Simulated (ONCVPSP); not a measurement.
# PBE ONCV dataset for At (Z = 85), scalar-relativistic all-electron reference.

```json
{
 "Element": "astatine (At)",
 "Generator": "ONCVPSP 4.0.1",
 "Type": "optimised norm-conserving Vanderbilt (ONCV)",
 "Functional": "PBE",
 "Relativity": "scalar-relativistic",
 "Frozen core": "[Xe] 4f14",
 "Valence charge": "17",
 "Reference configuration": "5d10 6s2 6p5",
 "Partial waves": "6s: rc 1.75 bohr, ncon 3, nbas 6, qcut 2.9 1/bohr, 2 projectors, debl 4 Ha; 6p: rc 1.85 bohr, ncon 4, nbas 7, qcut 5.2 1/bohr, 2 projectors, debl 2.1 Ha; 5d: rc 1.50 bohr, ncon 4, nbas 8, qcut 9.4 1/bohr, 2 projectors, debl 3.3 Ha",
 "Local potential": "polynomial inside 1.40 bohr (lpopt 5, dvloc0 6 Ha)",
 "Core correction": "none"
}
```

(1) Estimate the cutoffs (Ha) at which the residual kinetic energy of the hardest occupied pseudo-wave falls to 1 and 0.1 mHa per electron.

(2) Does the potential have ghost states?

(3) Tests: 5d10 6s2 6p4; 5d10 6s2 6p3; 5d10 6s2 6p2; 5d9 6s2 6p6. Which has the largest error in its energy relative to the reference configuration, and how large is it?

## Answers

(1) 31 Ha and 46 Ha.

(2) Ghosts flagged at negative energy: p at -103.0 eV; GHOST(+) flagged for s at 76.3 eV. A true bound ghost makes a file unfit for plane-wave use.

(3) 5d9 6s2 6p6, with -250 meV (all-electron minus pseudo) on +34.75 eV.

The ONCVPSP run behind this took 5.2 s of wall time on one thread (processor not recorded).
